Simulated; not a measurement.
Input (B3LYP-D3(BJ)/def2-TZVP):

Input:
```yaml
crystal:
  periodic: [false, false, false]
  atoms:
    - {symbol: F, position_ang: [-0.87700141, 1.10976690, -0.57258593]}
    - {symbol: H, position_ang: [-1.65285931, 1.71908078, -0.70661596]}
    - {symbol: O, position_ang: [0.51854666, -1.07015624, -0.41367195]}
    - {symbol: H, position_ang: [0.21844875, -1.54222121, 0.43957783]}
    - {symbol: H, position_ang: [1.48600641, -0.77371261, -0.29229986]}
    - {symbol: O, position_ang: [2.94046537, -0.32871501, -0.04661310]}
    - {symbol: H, position_ang: [3.66884861, -0.80464713, -0.45609958]}
    - {symbol: H, position_ang: [3.18045206, 0.60191809, -0.01645706]}
    - {symbol: O, position_ang: [-2.77132081, 2.60412225, -0.91873352]}
    - {symbol: H, position_ang: [-2.99361664, 2.80886686, -1.83188849]}
    - {symbol: H, position_ang: [-2.78279717, 3.42093553, -0.41140869]}
    - {symbol: O, position_ang: [-0.21678716, -2.20002741, 1.75917395]}
    - {symbol: H, position_ang: [-1.14174092, -2.40898042, 1.91743012]}
    - {symbol: H, position_ang: [0.31099965, -2.89560253, 2.16135920]}
    - {symbol: H, position_ang: [-0.03964583, -0.25267382, -0.52401620]}
basis:
  gaussian:
    orbitals: def2-TZVP
hamiltonian:
  xc: b3lyp
  dispersion: d3bj
total_charge: 1
relax: {f_tol: 0.002, max_steps: 150}
```

Output:

```
Functional definition: B3LYP
integrals: 0.10 GiB planned
1200 factors; their error is unknown
0.19 GiB of the device are held for the grids
0.94 GiB of device memory are held for the factors and their scratch space
mean field: 0.72 GiB planned
mean field evaluation 1: about -11043.2946 eV, gradient 1.3e2 eV
mean field evaluation 2: about -11011.8790 eV, gradient 1.9e2 eV
mean field evaluation 4: about -11068.4870 eV, gradient 9.5e0 eV
mean field evaluation 8: about -11068.6180 eV, gradient 2.1e-1 eV
mean field evaluation 16: about -11068.6285 eV, gradient 8.2e-5 eV
mean field -11068.62846503 eV, -406.7645935041 hartree, gradient 2.5e-5 eV, S^2 0.000000; 0 other end points of the search recorded, 0 dependent functions left out
the calculation of the forces begins
reference -11068.62875604 eV, -406.7646041984 hartree; 25, 25 occupied and 190, 190 virtual orbitals, 1200 factors
relax step   1: F+E_penalty+E_count = -11068.84746058 eV  Δ(F+E_penalty+E_count) = +0.000e0 eV  max|allowed force component| = 2.624e-1 eV/Å  Δτ_max = 0.0000 Å  (28 SCF iters, accepted)
these checks for a lower state are left out or cut short: starts, cluster_reference, orbital_swaps, neighbouring_geometries, increment
integrals: 0.10 GiB planned
1200 factors; their error is unknown
0.19 GiB of the device are held for the grids
0.94 GiB of device memory are held for the factors and their scratch space
mean field: 0.72 GiB planned
mean field -11068.64712114 eV, -406.7652791035 hartree, gradient 1.1e-5 eV, S^2 0.000000; 0 other end points of the search recorded, 0 dependent functions left out
the calculation of the forces begins
reference -11068.64741206 eV, -406.7652897944 hartree; 25, 25 occupied and 190, 190 virtual orbitals, 1200 factors
relax step   2: F+E_penalty+E_count = -11068.86558780 eV  Δ(F+E_penalty+E_count) = -1.813e-2 eV  max|allowed force component| = 6.121e-1 eV/Å  Δτ_max = 0.1361 Å  (29 SCF iters, accepted)
these checks for a lower state are left out or cut short: starts, cluster_reference, orbital_swaps, neighbouring_geometries, increment
integrals: 0.10 GiB planned
1200 factors; their error is unknown
0.19 GiB of the device are held for the grids
0.94 GiB of device memory are held for the factors and their scratch space
mean field: 0.72 GiB planned
mean field evaluation 32: about -11068.6589 eV, gradient 2.6e-5 eV
mean field -11068.65886395 eV, -406.7657106437 hartree, gradient 2.6e-5 eV, S^2 0.000000; 0 other end points of the search recorded, 0 dependent functions left out
the calculation of the forces begins
reference -11068.65915385 eV, -406.7657212973 hartree; 25, 25 occupied and 190, 190 virtual orbitals, 1200 factors
relax step   3: F+E_penalty+E_count = -11068.87733457 eV  Δ(F+E_penalty+E_count) = -1.175e-2 eV  max|allowed force component| = 6.429e-1 eV/Å  Δτ_max = 0.1145 Å  (28 SCF iters, accepted)
these checks for a lower state are left out or cut short: starts, cluster_reference, orbital_swaps, neighbouring_geometries, increment
integrals: 0.10 GiB planned
1200 factors; their error is unknown
0.19 GiB of the device are held for the grids
0.94 GiB of device memory are held for the factors and their scratch space
mean field: 0.72 GiB planned
mean field -11068.68489573 eV, -406.7666672939 hartree, gradient 2.5e-5 eV, S^2 0.000000; 0 other end points of the search recorded, 0 dependent functions left out
the calculation of the forces begins
reference -11068.68518283 eV, -406.7666778445 hartree; 25, 25 occupied and 190, 190 virtual orbitals, 1200 factors
relax step   4: F+E_penalty+E_count = -11068.90358430 eV  Δ(F+E_penalty+E_count) = -2.625e-2 eV  max|allowed force component| = 1.867e-1 eV/Å  Δτ_max = 0.2000 Å  (28 SCF iters, accepted)
these checks for a lower state are left out or cut short: starts, cluster_reference, orbital_swaps, neighbouring_geometries, increment
integrals: 0.10 GiB planned
1200 factors; their error is unknown
[...]
mean field: 0.72 GiB planned
mean field -11068.72786659 eV, -406.7682464441 hartree, gradient 2.2e-5 eV, S^2 0.000000; 0 other end points of the search recorded, 0 dependent functions left out
the calculation of the forces begins
reference -11068.72815401 eV, -406.7682570064 hartree; 25, 25 occupied and 190, 190 virtual orbitals, 1200 factors
relax step  34: F+E_penalty+E_count = -11068.94574726 eV  Δ(F+E_penalty+E_count) = -8.226e-6 eV  max|allowed force component| = 1.089e-2 eV/Å  Δτ_max = 0.0156 Å  (30 SCF iters, accepted)
these checks for a lower state are left out or cut short: starts, cluster_reference, orbital_swaps, neighbouring_geometries, increment
integrals: 0.10 GiB planned
1200 factors; their error is unknown
0.19 GiB of the device are held for the grids
0.94 GiB of device memory are held for the factors and their scratch space
mean field: 0.72 GiB planned
mean field evaluation 256: about -11068.7279 eV, gradient 2.2e-5 eV
mean field -11068.72787192 eV, -406.7682466398 hartree, gradient 2.2e-5 eV, S^2 0.000000; 0 other end points of the search recorded, 0 dependent functions left out
the calculation of the forces begins
reference -11068.72815933 eV, -406.7682572020 hartree; 25, 25 occupied and 190, 190 virtual orbitals, 1200 factors
relax step  35: F+E_penalty+E_count = -11068.94575080 eV  Δ(F+E_penalty+E_count) = -3.533e-6 eV  max|allowed force component| = 7.692e-3 eV/Å  Δτ_max = 0.0035 Å  (30 SCF iters, accepted)
these checks for a lower state are left out or cut short: starts, cluster_reference, orbital_swaps, neighbouring_geometries, increment
integrals: 0.10 GiB planned
1200 factors; their error is unknown
0.19 GiB of the device are held for the grids
0.94 GiB of device memory are held for the factors and their scratch space
mean field: 0.72 GiB planned
mean field -11068.72788629 eV, -406.7682471678 hartree, gradient 2.2e-5 eV, S^2 0.000000; 0 other end points of the search recorded, 0 dependent functions left out
the calculation of the forces begins
reference -11068.72817369 eV, -406.7682577297 hartree; 25, 25 occupied and 190, 190 virtual orbitals, 1200 factors
relax step  36: F+E_penalty+E_count = -11068.94575546 eV  Δ(F+E_penalty+E_count) = -4.660e-6 eV  max|allowed force component| = 2.645e-3 eV/Å  Δτ_max = 0.0088 Å  (30 SCF iters, accepted)
these checks for a lower state are left out or cut short: starts, cluster_reference, orbital_swaps, neighbouring_geometries, increment
integrals: 0.10 GiB planned
1200 factors; their error is unknown
0.19 GiB of the device are held for the grids
0.94 GiB of device memory are held for the factors and their scratch space
mean field: 0.72 GiB planned
mean field -11068.72789846 eV, -406.7682476152 hartree, gradient 2.2e-5 eV, S^2 0.000000; 0 other end points of the search recorded, 0 dependent functions left out
the calculation of the forces begins
reference -11068.72818586 eV, -406.7682581769 hartree; 25, 25 occupied and 190, 190 virtual orbitals, 1200 factors
relax step  37: F+E_penalty+E_count = -11068.94575729 eV  Δ(F+E_penalty+E_count) = -1.834e-6 eV  max|allowed force component| = 3.666e-3 eV/Å  Δτ_max = 0.0087 Å  (29 SCF iters, accepted)
these checks for a lower state are left out or cut short: starts, cluster_reference, orbital_swaps, neighbouring_geometries, increment
integrals: 0.10 GiB planned
1200 factors; their error is unknown
0.19 GiB of the device are held for the grids
0.94 GiB of device memory are held for the factors and their scratch space
mean field: 0.72 GiB planned
mean field -11068.72791293 eV, -406.7682481471 hartree, gradient 2.2e-5 eV, S^2 0.000000; 0 other end points of the search recorded, 0 dependent functions left out
the calculation of the forces begins
reference -11068.72820031 eV, -406.7682587079 hartree; 25, 25 occupied and 190, 190 virtual orbitals, 1200 factors
relax step  38: F+E_penalty+E_count = -11068.94575861 eV  Δ(F+E_penalty+E_count) = -1.317e-6 eV  max|allowed force component| = 4.263e-3 eV/Å  Δτ_max = 0.0110 Å  (29 SCF iters, accepted)
these checks for a lower state are left out or cut short: starts, cluster_reference, orbital_swaps, neighbouring_geometries, increment
integrals: 0.10 GiB planned
1200 factors; their error is unknown
0.19 GiB of the device are held for the grids
0.94 GiB of device memory are held for the factors and their scratch space
mean field: 0.72 GiB planned
mean field -11068.72791781 eV, -406.7682483263 hartree, gradient 2.2e-5 eV, S^2 0.000000; 0 other end points of the search recorded, 0 dependent functions left out
the calculation of the forces begins
reference -11068.72820517 eV, -406.7682588864 hartree; 25, 25 occupied and 190, 190 virtual orbitals, 1200 factors
relax step  39: F+E_penalty+E_count = -11068.94575933 eV  Δ(F+E_penalty+E_count) = -7.209e-7 eV  max|allowed force component| = 1.929e-3 eV/Å  Δτ_max = 0.0052 Å  (30 SCF iters, accepted)
these checks for a lower state are left out or cut short: starts, cluster_reference, orbital_swaps, neighbouring_geometries, increment
integrals: 0.10 GiB planned
1200 factors; their error is unknown
0.19 GiB of the device are held for the grids
0.94 GiB of device memory are held for the factors and their scratch space
mean field: 0.72 GiB planned
mean field evaluation 288: about -11068.7279 eV, gradient 1.9e-4 eV
mean field -11068.72792124 eV, -406.7682484523 hartree, gradient 2.2e-5 eV, S^2 0.000000; 0 other end points of the search recorded, 0 dependent functions left out
the calculation of the forces begins
reference -11068.72820858 eV, -406.7682590118 hartree; 25, 25 occupied and 190, 190 virtual orbitals, 1200 factors
relax step  40: F+E_penalty+E_count = -11068.94575970 eV  Δ(F+E_penalty+E_count) = -3.678e-7 eV  max|allowed force component| = 1.287e-3 eV/Å  Δτ_max = 0.0042 Å  (30 SCF iters, accepted)
these checks for a lower state are left out or cut short: starts, cluster_reference, orbital_swaps, neighbouring_geometries, increment
integrals: 0.10 GiB planned
1200 factors; their error is unknown
0.19 GiB of the device are held for the grids
0.94 GiB of device memory are held for the factors and their scratch space
mean field: 0.72 GiB planned
mean field -11068.72792430 eV, -406.7682485649 hartree, gradient 2.2e-5 eV, S^2 0.000000; 0 other end points of the search recorded, 0 dependent functions left out
the calculation of the forces begins
reference -11068.72821162 eV, -406.7682591235 hartree; 25, 25 occupied and 190, 190 virtual orbitals, 1200 factors
relax step  41: F+E_penalty+E_count = -11068.94575989 eV  Δ(F+E_penalty+E_count) = -1.945e-7 eV  max|allowed force component| = 4.659e-4 eV/Å  Δτ_max = 0.0038 Å  (31 SCF iters, accepted)
these checks for a lower state are left out or cut short: starts, cluster_reference, orbital_swaps, neighbouring_geometries, increment
integrals: 0.10 GiB planned
1200 factors; their error is unknown
0.19 GiB of the device are held for the grids
0.94 GiB of device memory are held for the factors and their scratch space
mean field: 0.72 GiB planned
mean field -11068.72792720 eV, -406.7682486712 hartree, gradient 2.2e-5 eV, S^2 0.000000; 0 other end points of the search recorded, 0 dependent functions left out
the calculation of the forces begins
reference -11068.72821449 eV, -406.7682592292 hartree; 25, 25 occupied and 190, 190 virtual orbitals, 1200 factors
relax step  42: F+E_penalty+E_count = -11068.94575998 eV  Δ(F+E_penalty+E_count) = -9.065e-8 eV  max|allowed force component| = 5.160e-4 eV/Å  Δτ_max = 0.0028 Å  (31 SCF iters, accepted)
integrals: 0.10 GiB planned
1200 factors; their error is unknown
0.19 GiB of the device are held for the grids
0.94 GiB of device memory are held for the factors and their scratch space
mean field: 0.72 GiB planned
mean field evaluation 320: about -11068.7153 eV, gradient 1.4e-1 eV
mean field -11068.72792720 eV, -406.7682486712 hartree, gradient 2.2e-5 eV, S^2 0.000000; 1 other end points of the search recorded, 0 dependent functions left out
the calculation of the forces begins
reference -11068.72821449 eV, -406.7682592292 hartree; 25, 25 occupied and 190, 190 virtual orbitals, 1200 factors
Total energy: -11068.94604728 eV, -406.7762644364 hartree
Atom 0 at    -0.714594     1.516993     0.013436 Å, force     0.000095    -0.000167     0.000038 eV/Å
Atom 1 at    -1.487899     1.886740    -0.489853 Å, force    -0.000096     0.000111    -0.000087 eV/Å
Atom 2 at     0.405310    -0.717939    -0.136838 Å, force    -0.000084    -0.000116     0.000100 eV/Å
Atom 3 at     0.144159    -1.341586     0.620876 Å, force     0.000015     0.000037    -0.000072 eV/Å
Atom 4 at     1.411168    -0.607066    -0.235214 Å, force    -0.000010    -0.000007     0.000041 eV/Å
Atom 5 at     2.934226    -0.520109    -0.410413 Å, force    -0.000092    -0.000012     0.000013 eV/Å
Atom 6 at     3.390294    -0.867150    -1.186206 Å, force     0.000046    -0.000068    -0.000099 eV/Å
Atom 7 at     3.508029     0.139722    -0.004015 Å, force     0.000052     0.000090     0.000082 eV/Å
Atom 8 at    -2.626086     2.396774    -1.228347 Å, force     0.000229    -0.000148    -0.000060 eV/Å
Atom 9 at    -2.476357     3.054762    -1.918462 Å, force    -0.000291    -0.000068     0.000303 eV/Å
Atom 10 at    -3.409902     2.667678    -0.734408 Å, force     0.000087     0.000201    -0.000212 eV/Å
Atom 11 at    -0.296005    -2.333104     1.708649 Å, force     0.000181     0.000137     0.000516 eV/Å
Atom 12 at    -0.681866    -3.198296     1.529702 Å, force    -0.000076    -0.000167    -0.000068 eV/Å
Atom 13 at    -0.171228    -2.254214     2.661055 Å, force    -0.000065    -0.000005    -0.000434 eV/Å
Atom 14 at    -0.081252     0.164748    -0.102812 Å, force     0.000009     0.000182    -0.000061 eV/Å
Dipole moment:     0.108262    -0.090445     0.045704 e Å
```

It need not be the lowest isomer of its formula.
